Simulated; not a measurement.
Total energies of C18H24, a nanocrystal cut from hexagonal diamond from the program at PBE0-D4/def2-TZVP, gas phase (1 Eh = 27.2114 eV = 2625.5 kJ/mol). The reference geometry is relaxed at r2SCAN-D4/def2-SVP.

```xyz
42

C    -0.745   -1.715    2.355
C    -0.326   -0.354    2.968
C    -0.619   -1.654    0.830
C    -1.524   -0.546    0.267
C     0.080    0.612    1.851
C    -1.098    0.833    0.889
C    -1.412   -0.466   -1.264
C    -2.320    0.644   -1.802
C    -0.713    1.800   -0.243
C    -1.899    2.005   -1.189
C     0.833   -1.346    0.430
C     1.258    0.033    1.052
C     0.983   -1.279   -1.098
C     0.053   -0.177   -1.630
C     1.682    0.987   -0.077
C     0.478    1.202   -1.008
C     2.435   -0.971   -1.473
C     2.855    0.390   -0.859
H    -1.784   -1.968    2.628
H    -0.114   -2.533    2.743
H    -1.153    0.087    3.552
H     0.517   -0.479    3.669
H    -0.918   -2.623    0.389
H    -2.572   -0.771    0.537
H     0.380    1.584    2.285
H    -1.944    1.267    1.454
H    -1.708   -1.438   -1.699
H    -3.370    0.409   -1.558
H    -2.254    0.670   -2.903
H    -0.411    2.769    0.197
H    -2.736    2.464   -0.635
H    -1.618    2.723   -1.979
H     1.486   -2.149    0.817
H     2.115   -0.112    1.736
H     0.680   -2.249   -1.534
H     0.143   -0.136   -2.731
H     1.977    1.957    0.362
H     0.771    1.901   -1.813
H     3.088   -1.784   -1.113
H     2.534   -0.955   -2.572
H     3.721    0.269   -0.186
H     3.169    1.098   -1.646
```

```tsv
state	geometry	energy (Eh)
charge 0 singlet	reference	-699.87728
charge 1 doublet	reference	-699.56583
charge 1 doublet	relaxed at r2SCAN-D4/def2-SVP	-699.57581
charge -1 doublet	reference	-699.81806
free C atom (triplet)	–	-37.80537
free H atom (doublet)	–	-0.50104
```

Single mean-field runs in def2-TZVP are fitted with def2-universal-jkfit.

Q: Work out the vertical ionisation energy to the doublet.

A: E(charge 1 doublet) − E(charge 0 singlet) = -699.56583 − (-699.87728) = 0.31145 Eh = 8.47 eV. For comparison, −ε of the highest occupied level is 7.00 eV at this level, 1.47 eV less.

Q: Work out the vertical electron affinity, to the doublet.

A: E(charge 0 singlet) − E(charge -1 doublet) = -699.87728 − (-699.81806) = -0.05922 Eh = -1.61 eV; negative, so the extra electron isn't bound. The basis lacks diffuse functions, which makes affinities too small.

Q: Give the fundamental gap IE − EA, the Mulliken electronegativity (IE + EA)/2 and the hardness (IE − EA)/2.

A: From the values in Eh: IE − EA = 0.31145 − (-0.05922) = 0.37067 Eh = 10.09 eV; (IE + EA)/2 = 3.43 eV; (IE − EA)/2 = 5.04 eV. The HOMO–LUMO gap of the same run is 7.60 eV, 2.49 eV smaller than the fundamental gap.

Q: How much does the charge 1 doublet relax, and what is the adiabatic ionisation energy?

A: Relaxation: -699.56583 − (-699.57581) = 0.00998 Eh = 0.27 eV. Adiabatic ionisation energy: 0.30147 Eh = 8.20 eV, without zero-point energy. 

Q: What is the binding energy per atom against free atoms?

A: Atoms: 18 × (-37.80537) + 24 × (-0.50104) = -692.52162 Eh. Binding: -692.52162 − (-699.87728) = 7.35566 Eh = 200.16 eV, or 4.77 eV for each of 42 atoms (no zero-point energy, no counterpoise term).

At PBE0-D4/def2-TZVP the highest occupied level of the charge -1 doublet lies above zero (up to 2.76 eV). By energy differences it is unbound by 1.61 eV (vertical, against the charge 0 singlet, at PBE0-D4/def2-TZVP) and held by the finite basis.

Timing: 4 timed runs behind this (PBE0-D4/def2-TZVP single point; inputs of 42 atoms) took 7.5 to 27 s of wall time each, on one NVIDIA H100 GPU, with 2 threads of AMD EPYC 7R13. Launch command: `dft run in.yaml --threads 2 --pin off --events-out ev --progress --plain --max-ram 22528MiB --backend cuda --devices 0, --max-vram 18GiB`. The hosts and some GPUs were shared, and the program was a development build.
